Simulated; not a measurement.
cis-WO2(acac)2 (C₁₀H₁₄O₆W). The state is a triplet with charge 0. Geometry PBE-D4/def2-SVP, that of the neutral singlet; atoms count from 1.

```xyz
31

W    -1.299   -1.446   -0.102
O    -1.386   -2.862    0.891
O    -2.623   -1.597   -1.208
O     0.553   -0.778    0.961
C     1.781   -0.841    0.643
C     2.765   -0.254    1.625
C     2.247   -1.439   -0.563
C     1.403   -2.030   -1.506
C     1.942   -2.681   -2.748
O     0.105   -2.077   -1.409
H     3.808   -0.275    1.260
H     2.470    0.790    1.856
H     2.701   -0.819    2.578
H     3.327   -1.454   -0.759
H     3.045   -2.635   -2.806
H     1.500   -2.190   -3.640
H     1.612   -3.741   -2.777
O    -2.169   -0.221    1.247
C    -2.273    1.063    1.437
C    -3.067    1.434    2.657
C    -1.712    2.035    0.605
C    -0.980    1.729   -0.579
C    -0.436    2.842   -1.440
O    -0.759    0.542   -0.975
H    -3.146    2.527    2.795
H    -4.083    0.995    2.579
H    -2.595    0.978    3.553
H    -1.860    3.090    0.873
H    -0.591    3.845   -1.002
H    -0.926    2.798   -2.434
H     0.646    2.672   -1.614
```

In the def2 sets W takes a core potential; there is no spin–orbit coupling. Single mean-field runs in def2-TZVP are fitted with def2-universal-jkfit. At PBE0-D4/def2-TZVP a singlet of charge 0 lies 3.02 eV below the triplet at the same geometry.

Problem. Estimate the Mulliken populations of the heavy atoms from the PBE0/def2-TZVP orbitals of the program.

Solution. 
| atom | charge (e) | spin (α − β) | d electrons |
| --- | --- | --- | --- |
| W1 | 1.34 | -0.01 | 3.42 |
| O2 | -0.44 | 0.09 | – |
| O3 | -0.45 | 0.00 | – |
| O4 | -0.43 | 0.32 | – |
| C5 | 0.31 | 0.28 | – |
| C6 | -0.39 | -0.04 | – |
| C7 | -0.20 | 0.63 | – |
| C8 | 0.28 | 0.48 | – |
| C9 | -0.39 | -0.05 | – |
| O10 | -0.37 | 0.21 | – |
| O18 | -0.40 | 0.00 | – |
| C19 | 0.39 | 0.00 | – |
| C20 | -0.38 | 0.00 | – |
| C21 | -0.44 | 0.00 | – |
| C22 | 0.43 | 0.00 | – |
| C23 | -0.39 | 0.00 | – |
| O24 | -0.46 | 0.00 | – |
Mulliken values and Mayer orders depend strongly on the basis.

Problem. Where does the spin sit?

Solution. Summed by element: W -0.01, O 0.63, C 1.30, H 0.08, of 2 unpaired in all. Largest on single atoms: C7 0.63, C8 0.48, O4 0.32.

Problem. And the Mayer bond orders between bonded heavy atoms (over 0.3)?

Solution. W1–O2 2.07 (1.73 Å); W1–O3 2.10 (1.73 Å); W1–O4 0.40 (2.24 Å); W1–O10 0.72 (2.02 Å); W1–O18 0.71 (2.02 Å); W1–O24 0.40 (2.24 Å); O4–C5 1.40 (1.27 Å); C5–C6 0.98 (1.51 Å); C5–C7 1.27 (1.43 Å); C7–C8 1.20 (1.40 Å); C8–C9 0.99 (1.50 Å); C8–O10 1.29 (1.30 Å); O18–C19 1.32 (1.30 Å); C19–C20 0.98 (1.50 Å); C19–C21 1.48 (1.40 Å); C21–C22 1.30 (1.43 Å); C22–C23 0.97 (1.51 Å); C22–O24 1.50 (1.27 Å).
